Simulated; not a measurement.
Input (B97M-V/def2-TZVPD):

Input:
```yaml
crystal:
  periodic: [false, false, false]
  atoms:
    - {symbol: Sn, position_ang: [-0.02231820, 0.02218151, -0.01021587]}
    - {symbol: H, position_ang: [0.26167273, -1.13672385, -1.25421430]}
    - {symbol: H, position_ang: [-0.60513251, -0.78890477, 1.39467242]}
    - {symbol: H, position_ang: [1.45936983, 0.81655287, 0.37033548]}
basis:
  gaussian:
    orbitals: def2-TZVPD
hamiltonian:
  xc: {name: B97M-V}
magnetization: {spin_polarized: true, initial_magnetization: 1}
output: {forces: true}
```

End of the output:

```
WARN dft: RAYON_NUM_THREADS=1 ignored (pool sized by the plan → 1); use --threads N
Functional definition: B97M-V
integrals: 0.02 GiB planned
557 factors; their error is unknown
mean field: 0.32 GiB planned
mean field evaluation 1: about -5878.0286 eV, gradient 9.7e0 eV
mean field evaluation 2: about -5878.3953 eV, gradient 8.5e0 eV
mean field evaluation 4: about -5878.8134 eV, gradient 1.9e-1 eV
mean field evaluation 8: about -5878.8108 eV, gradient 7.6e-2 eV
mean field -5878.81084547 eV, -216.0423137699 hartree, gradient 7.0e-5 eV, S^2 0.750946; 0 other end points of the search recorded, 0 dependent functions left out
the calculation of the forces begins
reference -5878.81091217 eV, -216.0423162212 hartree; 13, 12 occupied and 70, 71 virtual orbitals, 557 factors
Total energy: -5878.81091217 eV, -216.0423162212 hartree
Atom 0 at    -0.022318     0.022182    -0.010216 Å, force    -0.068851     0.068367    -0.031441 eV/Å
Atom 1 at     0.261673    -1.136724    -1.254214 Å, force     0.018005    -0.057152    -0.053298 eV/Å
Atom 2 at    -0.605133    -0.788905     1.394672 Å, force    -0.020798    -0.041542     0.065282 eV/Å
Atom 3 at     1.459370     0.816553     0.370335 Å, force     0.071644     0.030327     0.019458 eV/Å
Dipole moment:    -0.067493     0.067079    -0.030893 e Å
```
